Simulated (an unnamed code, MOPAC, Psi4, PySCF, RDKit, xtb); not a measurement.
Noncovalent pair: CH4O (SMILES CO) (first 6 atoms) with CH6Si (SMILES C[SiH3]); geometry from B3LYP-D3(BJ)/def2-TZVP.
(charge 0, multiplicity 1):
```xyz
14

C      0.337    -0.271    -0.276
O      0.530     0.784     0.658
H     -0.214    -1.109     0.162
H      1.327    -0.621    -0.565
H     -0.186     0.071    -1.176
H     -0.331     1.108     0.943
C      1.312     0.353     3.991
Si    -0.407    -0.299     3.649
H      1.780     0.659     3.055
H      1.932    -0.415     4.458
H      1.278     1.213     4.662
H     -1.261     0.743     3.018
H     -1.081    -0.713     4.906
H     -0.376    -1.473     2.743
```

| level | interaction energy (kcal/mol) | minus MP2/CBS(aug-cc-pV(D+d)Z, aug-cc-pV(T+d)Z) + ΔCCSD(T)/aug-cc-pV(D+d)Z | cost |
|---|---|---|---|
| MMFF94 | -0.01 | 2.75 | - |
| AM1 | 2.19 | 4.95 | - |
| PM7 | 0.80 | 3.55 | - |
| GFN1-xTB | -4.58 | -1.83 | - |
| GFN2-xTB | -2.32 | 0.44 | - |
| HF/STO-3G (no counterpoise) | 0.25 | 3.01 | - |
| HF/3-21G (no counterpoise) | -5.40 | -2.64 | - |
| HF/6-31G* | 0.13 | 2.88 | - |
| HF/aug-cc-pV(D+d)Z | 0.17 | 2.93 | - |
| HF/aug-cc-pV(T+d)Z | 0.17 | 2.92 | - |
| PBE/def2-TZVPPD | -1.57 | 1.19 | ×1 |
| BLYP/def2-TZVPPD | 0.07 | 2.82 | ×1 |
| BLYP-D3(BJ)/def2-TZVPPD | -2.71 | 0.05 | ×1 |
| BLYP-D4/def2-TZVPPD | -2.63 | 0.12 | ×1 |
| BP86/6-31G* (no counterpoise) | -2.45 | 0.31 | - |
| revPBE-D3(BJ)/def2-TZVPPD | -2.59 | 0.16 | ×1 |
| revPBE-D4/def2-TZVPPD | -2.62 | 0.13 | ×1 |
| B97M-V/def2-TZVPPD | -3.02 | -0.27 | ×3 |
| B3LYP/3-21G (no counterpoise) | -7.72 | -4.97 | - |
| B3LYP/6-31G* | -0.35 | 2.41 | - |
| B3LYP/6-31G* (no counterpoise) | -2.99 | -0.24 | - |
| B3LYP/6-311+G** (no counterpoise) | -0.85 | 1.91 | - |
| B3LYP/def2-TZVPPD | -0.57 | 2.18 | ×1 |
| B3LYP-D3(BJ)/def2-TZVPPD | -2.88 | -0.13 | ×1 |
| BHLYP-D3(BJ)/def2-TZVPPD | -2.94 | -0.19 | ×2 |
| BHLYP-D4/def2-TZVPPD | -2.89 | -0.13 | ×2 |
| M06-2X/6-31G* (no counterpoise) | -4.78 | -2.02 | - |
| M06-2X/def2-TZVPPD | -2.92 | -0.17 | - |
| CAM-B3LYP-D3(BJ)/def2-TZVPPD | -2.84 | -0.09 | ×2 |
| CAM-B3LYP-D4/def2-TZVPPD | -2.85 | -0.09 | ×2 |
| wB97M-V/def2-TZVPPD | -2.84 | -0.08 | ×4 |
| B2PLYP-D3(BJ)/def2-TZVPPD | -2.54 | 0.21 | ×3 |
| MP2/6-31G* (no counterpoise) | -3.85 | -1.10 | - |
| MP2/aug-cc-pV(T+d)Z | -2.53 | 0.22 | ×2 |
| SCS-MP2/aug-cc-pV(D+d)Z | -1.58 | 1.18 | - |
| SCS-MP2/aug-cc-pV(T+d)Z | -1.88 | 0.87 | - |
| CCSD/aug-cc-pV(D+d)Z | -1.89 | 0.87 | - |
| CCSD(T)/aug-cc-pV(D+d)Z | -2.25 | 0.51 | ×60 |
| MP2/CBS(aug-cc-pV(D+d)Z, aug-cc-pV(T+d)Z) + ΔCCSD(T)/aug-cc-pV(D+d)Z | -2.76 | 0.00 | ×60 |
| SAPT0/jun-cc-pV(D+d)Z | -1.89 | 0.87 | - |

 The comparison column counts from a level with limits of its own.

The rows run from -7.72 (B3LYP/3-21G (no counterpoise)) to 2.19 kcal/mol (AM1). In aug-cc-pV(D+d)Z the value moves HF 0.17, CCSD -1.89, CCSD(T) -2.25, a shift of -2.42 from HF to CCSD(T). The dispersion term adds -2.78 in BLYP-D3(BJ), -2.70 in BLYP-D4, -2.31 in B3LYP-D3(BJ). The 6 functionals in def2-TZVPPD without D3 or D4 span 3.09, from B97M-V to BLYP.

Counterpoise-corrected where a basis set is named; no monomer relaxation. Rows marked so take none.

Correlated levels freeze the cores. CBS: X⁻³ extrapolation of the correlation energy, Hartree–Fock from the larger set. Rows in 3-21G, 6-311+G**, 6-31G*, STO-3G carry no dispersion term and start afresh at each structure (6-31G* with six Cartesian d functions). MP2/6-31G* freezes PySCF's default core. The state reached by AM1, PM7 isn't checked; PM7 holds dispersion and hydrogen-bond terms.

The values were computed with the unnamed code (Gaussian basis) for Hartree–Fock, density functionals and correlated methods; MOPAC for AM1, PM7 (differences of heats of formation); Psi4 for SAPT; PySCF for 3-21G rows, 6-311+G** rows, 6-31G* rows, M06-2X, STO-3G rows, the dispersion terms; RDKit for the force fields; xtb for the GFN methods. Values without a source in brackets are computed.

Costs are rough ratios of core time to PBE/def2-TZVPPD (about 10 s over the structures, on one shared machine); a dash marks a level with no comparable run of its own.

The unnamed code is a first-principles code.
